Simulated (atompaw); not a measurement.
# PBE PAW (atompaw) dataset for Te (Z = 52), scalar-relativistic all-electron reference.

| Item | Value |
| --- | --- |
| Element | tellurium (Te) |
| Generator | atompaw 4.2.0.5 |
| Type | PAW |
| Functional | PBE |
| Relativity | scalar-relativistic |
| Frozen core | [Kr] |
| Valence charge | 16 |
| Reference configuration | 4d10 5s1 5p5 |
| Partial waves | 5s (bound): rc 2.20 bohr; 5s channel at -0.7 Ry: rc 1.60 bohr; 5p (bound): rc 2.20 bohr; 5p channel at 0.65 Ry: rc 2.20 bohr; 4d (bound): rc 0.95 bohr; 4d channel at -2.25 Ry: rc 2.20 bohr |
| Local potential | troulliermartins scheme with l = 3 at 0 Ry, radius 2.00 bohr |
| Core correction | smooth core density matched at 1.30 bohr |
| Augmentation charge | sinc compensation charge, radius 2.05 bohr; PAW radius 2.20 bohr; waves and projectors: modrrkj vanderbiltortho |

All-electron outer shells of the reference configuration (PBE, scalar-relativistic, ld1.x):

| shell | level (eV) | outermost node (bohr) | outermost maximum (bohr) |
| --- | --- | --- | --- |
| 4s | -165.80 | 0.38 | 0.70 |
| 4p | -115.81 | 0.38 | 0.74 |
| 4d | -43.00 | 0.36 | 0.81 |
| 5s | -15.86 | 0.91 | 1.77 |
| 5p | -6.50 | 1.00 | 2.14 |

Q: Is a potential produced?

A: No. atompaw 4.2.0.5 stopped with "atompaw: The overlap operator has at least one negative eigenvalue!": the overlap operator built from these waves and projectors is not positive definite.

Cost: the atompaw run behind this lasted 2.9 s of wall time on one thread (processor not recorded).
